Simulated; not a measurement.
Reactions of CH$_{6}$ClFSi$_{2}$, SMILES `F[SiH2]C[SiH2]Cl`.

Program: an electronic-structure code. Geometries: PBE0-D4/def2-TZVP. ΔE: electronic, gas phase. CBS: MP2 limit from def2 TZ/QZ plus the TZ coupled-cluster correction, frozen cores. This one scheme is used for every species. Functionals use def2-TZVPP. No spin–orbit coupling; open shells (•) take unrestricted orbitals. Each species was taken in one conformer, which may not be the lowest.

```json
{"reaction": "`F[SiH2]C[SiH2]Cl` + `N[Si](F)(F)Cl` → `F[Si](F)(Cl)N[SiH2]Cl` + `C[SiH2]F`", "ωB97M-V (eV)": "-0.60", "B2PLYP (eV)": "-0.62"}
{"reaction": "`F[SiH2]C[SiH2]Cl` + `O[SiH2]F` → `F[SiH2]O[SiH2]F` + `C[SiH2]Cl`", "ωB97M-V (eV)": "-1.21", "B2PLYP (eV)": "-1.29"}
{"reaction": "`F[SiH2]C[SiH2]Cl` + CH₄ → `C[SiH2]C[SiH2]Cl` + H–F", "ωB97M-V (eV)": "1.47", "B2PLYP (eV)": "1.54"}
{"reaction": "`F[SiH2]C[SiH2]Cl` + CH₃NH₂ → `CN[SiH2]F` + `C[SiH2]Cl`", "ωB97M-V (eV)": "-0.69", "B2PLYP (eV)": "-0.73"}
{"reaction": "`F[SiH2]C[SiH2]Cl` → `[CH2][SiH2]Cl`• + `F[SiH2]`•", "ωB97M-V (eV)": "4.24", "B2PLYP (eV)": "3.98"}
{"reaction": "`F[SiH2]C[SiH2]Cl` + HCl → `F[SiH2]Cl` + `C[SiH2]Cl`", "ωB97M-V (eV)": "-1.00", "B2PLYP (eV)": "-1.04"}
{"reaction": "`F[SiH2]C[SiH2]Cl` + `F[SiH](F)S` → `F[SiH](F)S[SiH2]Cl` + `C[SiH2]F`", "ωB97M-V (eV)": "-0.58", "B2PLYP (eV)": "-0.58"}
{"reaction": "`F[SiH2]C[SiH2]Cl` + `O[SiH3]` → `O[SiH2][SiH2]Cl` + `C[SiH2]F`", "ωB97M-V (eV)": "0.19", "B2PLYP (eV)": "0.15"}
{"reaction": "`F[SiH2]C[SiH2]Cl` + H₂S → `F[SiH2]CS` + `[SiH3]Cl`", "ωB97M-V (eV)": "0.73", "B2PLYP (eV)": "0.70"}
{"reaction": "`F[SiH2]C[SiH2]Cl` + H₂ → `[SiH3]C[SiH2]Cl` + H–F", "ωB97M-V (eV)": "1.22", "B2PLYP (eV)": "1.22"}
```

Task: Give the CCSD(T)/CBS values in the same order. (Estimate.)

Result: The calculation gave: -0.60, -1.23, 1.43, -0.68, 4.22, -0.98, -0.59, 0.16, 0.73, 1.18 eV.

Largest T1 diagnostic: 0.014, for `F[SiH2]`•.

Wall times of runs on species here (2 to 14 atoms): PBE0-D4/def2-TZVPP single point (25 runs), 0.05 to 8.5 s each on 2 to 4 threads, plus one NVIDIA H100 GPU for 2 of the runs; PBE0-D4/def2-TZVP vibrational analysis (23 runs), 0.15 s to 3.5 min each on 2 to 4 threads, plus one NVIDIA H100 GPU for one of the runs. They ran on various AMD EPYC and Arm Neoverse processors (where recorded). Some hosts and some GPUs were shared, so the times are rough. The program was a development build.
